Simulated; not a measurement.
Start from `C=C[Si](F)(F)Cl` and change one atom or group to get `F[Si](F)(Cl)O[SiH3]`.

PBE0-D4/def2-TZVP geometries, multiplicity 1. Each molecule was computed in one conformer, which needn't be the lowest.

| property | `C=C[Si](F)(F)Cl` |
| --- | --- |
| HOMO–LUMO gap (B3LYP/def2-TZVPP) / eV | 7.11 |
| size of the dipole moment (PBE/def2-TZVPP) / D | 2.31 |
| HOMO–LUMO gap (PBE0/def2-TZVPP) / eV | 7.58 |
| HOMO–LUMO gap (ωB97M-V/def2-TZVPP) / eV | 11.98 |
| LUMO energy (B3LYP/def2-TZVPP) / eV | -1.41 |
| HOMO energy (B3LYP/def2-TZVPP) / eV | -8.51 |

Question: Give the same properties after the change, and the shifts. (Best estimate.)

Answer: Computed: 
| property | `F[Si](F)(Cl)O[SiH3]` | shift |
| --- | --- | --- |
| HOMO–LUMO gap (B3LYP/def2-TZVPP) / eV | 8.79 | 1.68 |
| size of the dipole moment (PBE/def2-TZVPP) / D | 1.71 | -0.60 |
| HOMO–LUMO gap (PBE0/def2-TZVPP) / eV | 9.26 | 1.68 |
| HOMO–LUMO gap (ωB97M-V/def2-TZVPP) / eV | 13.24 | 1.26 |
| LUMO energy (B3LYP/def2-TZVPP) / eV | -0.54 | 0.87 |
| HOMO energy (B3LYP/def2-TZVPP) / eV | -9.32 | -0.81 |

With PBE0 the HOMO falls by 0.78 eV and the LUMO rises by 0.89 eV, so the gap widens by about 1.67 eV. PBE moves the HOMO by -0.50 eV and ωB97M-V by -0.82 eV. Dipoles are sizes alone; their direction can turn.

B3LYP here is the variant with VWN-RPA as its local correlation; programs differ in this.

Positive LUMOs are unbound, so they and the gaps depend on the basis.

Wall-clock times of runs on species here (9 atoms): PBE0-D4/def2-TZVPP single point (2 runs), 3.3 to 3.7 s each; B97M-V/def2-TZVPP single point (2 runs), 7.5 to 9.5 s each; PBE0-D4/def2-TZVP relaxation (2 runs), 34 to 52 s each; PBE0-D4/def2-TZVP vibrational analysis (2 runs), 2.5 to 2.7 min each. They ran on 4 threads of Intel Xeon Platinum 8259CL (where recorded). Some hosts were shared, so the times are rough. The program was a development build.
